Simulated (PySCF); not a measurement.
B3LYP has the VWN-RPA correlation part, as in Gaussian. 

```xyz
22

Mg     0.0085    -0.0025    -1.2230
Zn     0.0089    -0.0006     1.2662
C      1.2152     0.0003    -3.2662
C      0.3777     1.1523    -3.2631
C     -0.9767     0.7118    -3.2604
C     -0.9764    -0.7125    -3.2618
C      0.3783    -1.1523    -3.2653
H      2.3046     0.0006    -3.2944
H      0.7140     2.1885    -3.2884
H     -1.8583     1.3519    -3.2832
H     -1.8576    -1.3531    -3.2860
H      0.7152    -2.1883    -3.2928
C      0.9744     0.7132     3.2725
C     -0.3805     1.1523     3.2646
C     -1.2168    -0.0005     3.2608
C     -0.3790    -1.1521     3.2664
C      0.9753    -0.7112     3.2737
H      1.8550     1.3539     3.2860
H     -0.7177     2.1879     3.2703
H     -2.3059    -0.0011     3.2626
H     -0.7149    -2.1881     3.2736
H      1.8568    -1.3508     3.2880
```

Charge 0, multiplicity 1.

Give the Mulliken and meta-Löwdin atomic charges from B3LYP-D3(BJ)/def2-SVP (PySCF 2.14.0).


```tsv
atom	Mulliken (e)	meta-Löwdin (e)
Mg1	0.20	0.92
Zn2	0.26	0.65
C3	-0.04	-0.27
C4	-0.04	-0.27
C5	-0.04	-0.27
C6	-0.04	-0.27
C7	-0.04	-0.27
H8	0.01	0.11
H9	0.01	0.11
H10	0.01	0.11
H11	0.01	0.11
H12	0.01	0.11
C13	-0.05	-0.26
C14	-0.05	-0.26
C15	-0.05	-0.26
C16	-0.05	-0.26
C17	-0.05	-0.26
H18	-0.01	0.10
H19	-0.01	0.10
H20	-0.01	0.10
H21	-0.01	0.10
H22	-0.01	0.10
```
